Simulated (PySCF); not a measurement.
# Worked example: the step energy

An elementary step of CH8FNSi, closed shell (CH₇NSi ([CH3][SiH2][NH2]) + HF → SiNH₄F ([NH2][SiH2][F]) + CH₄; Si–C, H–F broken or loosened, Si–F, C–H formed or tightened). “Start” and “end” are the PBE0-D4/def2-TZVP structures reached by relaxing down either side of its saddle point, with the molecules still in contact.

PySCF 2.14 with density fitting (its default auxiliary sets; JK sets also for MP2 and CCSD(T)); basis: def2-TZVPP and def2-QZVPP; cores frozen in the correlated methods.

Energies in eV:

| quantity | end | start |
| --- | --- | --- |
| Hartree–Fock, triple zeta (X = 3) | -13212.46946 | -13210.86938 |
| Hartree–Fock, quadruple zeta (X = 4) | -13213.00377 | -13211.37530 |
| MP2 correlation, X = 3 | -21.49396 | -21.89838 |
| MP2 correlation, X = 4 | -23.15384 | -23.58067 |
| CCSD(T) correlation, X = 3 | -23.44046 | -23.83072 |

(1) Work out the step energy at the basis limit: extrapolate Hartree–Fock as E(X) = E∞ + A exp(−7.88 √X) and the MP2 correlation as E(X) = E∞ + B X^−2.97 (the exponents that Neese and Valeev fitted for def2-TZVPP and QZVPP), then add CCSD(T) − MP2 in triple zeta.

No T1 diagnostic of these runs exceeds 0.012.

Results:

(1) Each step is linear, so take the differences first (end − start): Hartree–Fock -1.60008 (X = 3) and -1.62847 (X = 4); MP2 correlation 0.40442 and 0.42683; CCSD(T) correlation 0.39026.
Two points give E∞ = E(4) + w [E(4) − E(3)], with w = 1/(exp(7.88 (2 − √3)) − 1) = 0.1377 for Hartree–Fock and w = 1/((4/3)^2.97 − 1) = 0.7407 for the correlation.
Hartree–Fock: -1.62847 + 0.1377 × (-0.02839) = -1.6324 eV.
MP2 correlation: 0.42683 + 0.7407 × 0.02241 = 0.4434 eV.
CCSD(T) − MP2: 0.39026 − 0.40442 = -0.0142 eV.
Sum: -1.6324 + 0.4434 + (-0.0142) = -1.2032 eV, or -27.75 kcal/mol. Plain CCSD(T) in triple zeta gives -1.2098 eV, so the larger basis shifts the result by 0.0066 eV.

Labels in which every atom is bracketed show which atoms are joined, not bond orders.

For scale, one of the runs: CCSD(T)/def2-TZVPP, 247 basis functions, launched by `OMP_NUM_THREADS=4 python run.py`. The run took 7.4 min on 4 CPU threads of an AMD EPYC 9R45 (shared host), with 5.4 GiB of host memory at its peak.
